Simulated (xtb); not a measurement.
xtb input (GFN2-xTB):

```bash
xtb mol.xyz --gfn 2 --sp --chrg -1 --uhf 0
```
mol.xyz:
```
7

C      1.10126503    -0.42590153     0.11882443
N      0.05902261     0.36914836     0.25462138
C     -1.13701915     0.20228262    -0.27306636
H      2.03612484    -0.17060416     0.61036532
H      1.07185192    -1.35069917    -0.47726420
H     -1.39316111    -0.65888258    -0.90885189
H     -1.91344924     0.93786092    -0.08114727
```

Output:

```
           -------------------------------------------------
          |                Calculation Setup                |
           -------------------------------------------------

           -------------------------------------------------
          |                 G F N 2 - x T B                 |
           -------------------------------------------------

        Reference                      10.1021/acs.jctc.8b01176
      * Hamiltonian:
        H0-scaling (s, p, d)           1.850000    2.230000    2.230000
        zeta-weighting                 0.500000
      * Dispersion:
        s8                             2.700000
        a1                             0.520000
        a2                             5.000000
        s9                             5.000000
      * Repulsion:
        kExp                           1.500000    1.000000
        rExp                           1.000000
      * Coulomb:
        alpha                          2.000000
        third order                    shell-resolved
        anisotropic                    true
        a3                             3.000000
        a5                             4.000000
        cn-shift                       1.200000
        cn-exp                         4.000000
        max-rad                        5.000000

          ...................................................
          :                      SETUP                      :
          :.................................................:
          :  # basis functions                  16          :
          :  # atomic orbitals                  16          :
          :  # shells                           10          :
          :  # electrons                        18          :
          :  max. iterations                   250          :
          :  Hamiltonian                  GFN2-xTB          :
          :  restarted?                      false          :
          :  GBSA solvation                  false          :
          :  PC potential                    false          :
          :  electronic temp.          300.0000000     K    :
          :  accuracy                    1.0000000          :
          :  -> integral cutoff          0.2500000E+02      :
          :  -> integral neglect         0.1000000E-07      :
          :  -> SCF convergence          0.1000000E-05 Eh   :
          :  -> wf. convergence          0.1000000E-03 e    :
          :  Broyden damping             0.4000000          :
          :  net charge                         -1          :
          :  unpaired electrons                  0          :
          ...................................................

 iter      E             dE          RMSdq      gap      omega  full diag
   1     -9.4425507 -0.944255E+01  0.309E+00    3.94       0.0  T
   2     -9.4589444 -0.163937E-01  0.155E+00    3.48       1.0  T
   3     -9.4602710 -0.132662E-02  0.726E-01    3.52       1.0  T
   4     -9.4603809 -0.109857E-03  0.275E-01    3.46       1.0  T
   5     -9.4604121 -0.311941E-04  0.404E-02    3.47       1.0  T
   6     -9.4604123 -0.283502E-06  0.544E-03    3.47       7.0  T
   7     -9.4604125 -0.105330E-06  0.110E-03    3.47      34.2  T
   8     -9.4604125 -0.186500E-09  0.104E-04    3.47     362.9  T
   9     -9.4604125 -0.360245E-11  0.504E-05    3.47     750.0  T

   *** convergence criteria satisfied after 9 iterations ***

         #    Occupation            Energy/Eh            Energy/eV
      -------------------------------------------------------------
         1        2.0000           -0.3545310              -9.6473
       ...           ...                  ...                  ...
         3        2.0000           -0.2882049              -7.8425
         4        2.0000           -0.2515142              -6.8440
         5        2.0000           -0.2383952              -6.4871
         6        2.0000           -0.2096035              -5.7036
         7        2.0000           -0.1979637              -5.3869
         8        2.0000           -0.1067092              -2.9037
         9        2.0000           -0.0489893              -1.3331 (HOMO)
        10                          0.0786505               2.1402 (LUMO)
        11                          0.3361000               9.1457
        12                          0.3797701              10.3341
        13                          0.4746054              12.9147
        14                          0.4926288              13.4051
       ...                                ...                  ...
        16                          0.8096644              22.0321
      -------------------------------------------------------------
                  HL-Gap            0.1276398 Eh            3.4733 eV
             Fermi-level            0.0148306 Eh            0.4036 eV

 SCC (total)                   0 d,  0 h,  0 min,  0.002 sec
 SCC setup                      ...        0 min,  0.000 sec (  2.508%)
 Dispersion                     ...        0 min,  0.000 sec (  1.143%)
 classical contributions        ...        0 min,  0.000 sec (  0.592%)
 integral evaluation            ...        0 min,  0.000 sec ( 12.979%)
 iterations                     ...        0 min,  0.001 sec ( 51.676%)
 molecular gradient             ...        0 min,  0.001 sec ( 26.164%)
 printout                       ...        0 min,  0.000 sec (  4.583%)

         :::::::::::::::::::::::::::::::::::::::::::::::::::::
         ::                     SUMMARY                     ::
         :::::::::::::::::::::::::::::::::::::::::::::::::::::
         :: total energy              -9.335163010419 Eh    ::
         :: gradient norm              0.028516442698 Eh/a0 ::
         :: HOMO-LUMO gap              3.473254851013 eV    ::
         ::.................................................::
         :: SCC energy                -9.460412417651 Eh    ::
         :: -> isotropic ES            0.141457005014 Eh    ::
         :: -> anisotropic ES          0.011756971797 Eh    ::
         :: -> anisotropic XC          0.009603461990 Eh    ::
         :: -> dispersion             -0.003545878531 Eh    ::
         :: repulsion energy           0.125249407233 Eh    ::
         :: add. restraining           0.000000000000 Eh    ::
         :: total charge              -1.000000000000 e     ::
         :::::::::::::::::::::::::::::::::::::::::::::::::::::

           -------------------------------------------------
          |                Property Printout                |
           -------------------------------------------------

    * Orbital Energies and Occupations

         #    Occupation            Energy/Eh            Energy/eV
      -------------------------------------------------------------
         1        2.0000           -0.3545310              -9.6473
         2        2.0000           -0.3262840              -8.8786
         3        2.0000           -0.2882049              -7.8425
         4        2.0000           -0.2515142              -6.8440
         5        2.0000           -0.2383952              -6.4871
         6        2.0000           -0.2096035              -5.7036
         7        2.0000           -0.1979637              -5.3869
         8        2.0000           -0.1067092              -2.9037
         9        2.0000           -0.0489893              -1.3331 (HOMO)
        10                          0.0786505               2.1402 (LUMO)
        11                          0.3361000               9.1457
        12                          0.3797701              10.3341
        13                          0.4746054              12.9147
        14                          0.4926288              13.4051
        15                          0.6132445              16.6872
Note: The following floating-point exceptions are signalling: IEEE_UNDERFLOW_FLAG IEEE_DENORMAL
normal termination of xtb
        16                          0.8096644              22.0321
      -------------------------------------------------------------
                  HL-Gap            0.1276398 Eh            3.4733 eV
             Fermi-level            0.0148306 Eh            0.4036 eV

     #   Z          covCN         q      C6AA      α(0)
     1   6 C        2.787    -0.103    30.579     9.058
     2   7 N        1.820    -0.315    29.021     7.982
     3   6 C        2.787    -0.103    30.579     9.058
     4   1 H        0.925    -0.107     5.809     3.769
     5   1 H        0.923    -0.132     6.845     4.092
     6   1 H        0.923    -0.132     6.845     4.092
     7   1 H        0.925    -0.107     5.809     3.769

 Mol. C6AA /au·bohr⁶  :        700.859508
 Mol. C8AA /au·bohr⁸  :      14308.743009
 Mol. α(0) /au        :         41.819450

Wiberg/Mayer (AO) data.
largest (>0.10) Wiberg bond orders for each atom

 ---------------------------------------------------------------------------
     #   Z sym  total        # sym  WBO       # sym  WBO       # sym  WBO
 ---------------------------------------------------------------------------
     1   6 C    3.801 --     2 N    1.502     4 H    0.967     5 H    0.946
                             3 C    0.372
     2   7 N    3.071 --     1 C    1.502     3 C    1.502
     3   6 C    3.801 --     2 N    1.502     7 H    0.967     6 H    0.946
                             1 C    0.372
     4   1 H    0.989 --     1 C    0.967
     5   1 H    0.982 --     1 C    0.946
     6   1 H    0.982 --     3 C    0.946
     7   1 H    0.989 --     3 C    0.967
 ---------------------------------------------------------------------------

Topologies differ in total number of bonds
Writing topology from bond orders to xtbtopo.mol

molecular dipole:
                 x           y           z       tot (Debye)
 q only:        0.027       0.171       0.118
   full:       -0.026      -0.164      -0.113       0.512
molecular quadrupole (traceless):
                xx          xy          yy          xz          yz          zz
 q only:       -4.167       1.951       1.408      -1.604      -0.879       2.759
  q+dip:       -2.900       1.328       1.142      -0.976      -0.233       1.758
   full:       -2.890       1.344       1.028      -1.068      -0.488       1.862

           -------------------------------------------------
          | TOTAL ENERGY               -9.335163010419 Eh   |
          | GRADIENT NORM               0.028516442698 Eh/α |
          | HOMO-LUMO GAP               3.473254851013 eV   |
           -------------------------------------------------

------------------------------------------------------------------------
------------------------------------------------------------------------
 total:
 SCF:
```
